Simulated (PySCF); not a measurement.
[Hg(NC)3]− at several levels of theory

Computed with PySCF 2.14.0 (density fitting, no spin-orbit coupling) at the geometry relaxed with PBE0:

```xyz
7
[Hg(NC)3]− (singlet)
Hg    0.0000    0.0000    0.0000
N     2.1193    0.0000    0.0000
C     3.2955    0.0000    0.0000
N    -1.0597    1.8354    0.0000
C    -1.6477    2.8540    0.0000
N    -1.0597   -1.8354    0.0000
C    -1.6478   -2.8540    0.0000
```

| level | basis | state | HOMO (eV) | gap (eV) | charge on Hg1 (e) | dipole about the centre of mass (D) | largest force component (eV/Å) |
| --- | --- | --- | --- | --- | --- | --- | --- |
| PBE0 | Hg def2-SVP with ECP60, N def2-SVP, C def2-SVP | singlet | -4.29 | 6.73 | 0.86 | 0.00 | 0.01 |
| r2SCAN | the same | singlet | -3.16 | 4.75 | 0.82 | 0.00 | 0.55 |
| B3LYP | the same | singlet | -4.00 | 6.17 | 0.78 | 0.00 | 0.16 |

Charges are Mulliken's, which hang on the basis. The relaxation used the grid (50, 194), these runs (75, 302) or, all-electron (x2c bases, spin-free X2C Hamiltonian), (99, 590).

Problem. What does PBE0 with Hg def2-TZVP with ECP60, N def2-TZVP, C def2-TZVP give here?

Solution. state singlet, HOMO (eV) -4.57, gap (eV) 6.83, charge on Hg1 (e) 0.85, dipole about the centre of mass (D) 0.00, largest force component (eV/Å) 0.96. Time: 28 s on 2 threads of Arm Neoverse V2 (shared host), from free ions and atoms.

In the first row's basis the gap widens with exact exchange: 4.7 eV for r2SCAN (none); 6.2 to 6.7 eV for B3LYP, PBE0 (a fixed share).
